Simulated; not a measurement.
CH₄AlBOS. The species carries charge 0 and has multiplicity 1. The bonds changed during the relaxation, so this is another structure than the one it started from.

```xyz
9

B    -0.593   -0.919   -1.713
C    -0.128   -0.201   -0.420
O     0.585    0.842   -0.315
S    -0.685   -0.970    0.997
Al    0.621    0.956    1.566
H    -1.641   -0.619   -2.192
H     0.074   -1.802   -2.153
H    -0.273    2.149    2.088
H     2.039    0.564    2.141
```

Problem. What are the harmonic wavenumbers in cm⁻¹ at PBE0-D4/def2-TZVP (finite differences of forces, unscaled)? (An estimate is asked.)

Solution. Computed: 83, 124, 233, 294, 392, 399, 433, 524, 602, 627, 724, 747, 856, 970, 1060, 1195, 1532, 1942, 1952, 2620, 2718.

Problem. Is this a minimum?

Solution. Yes, all 21 modes are real.

Problem. Give the ideal-gas thermochemistry at 298.15 K and 1 bar (rigid rotor, harmonic oscillator; point group Cs, symmetry number 1).

Solution. Zero-point energy 119.8 kJ/mol; H(298) − E = 140.6 kJ/mol; entropy 342.5 J/(mol·K), of which translation 166.5, rotation 111.6, vibration 64.3; G(298) − E = 38.5 kJ/mol. Modes under 100 cm⁻¹ are hindered rotations or soft bends, so the harmonic entropy is rough.

Wall times of runs on this molecule (9 atoms): PBE0-D4/def2-TZVP relaxation, 37 s; PBE0-D4/def2-TZVP vibrational analysis, 1.9 min. They ran on 2 threads of Intel Xeon 6975P-C. The hosts were shared with other jobs. The program was a development build.
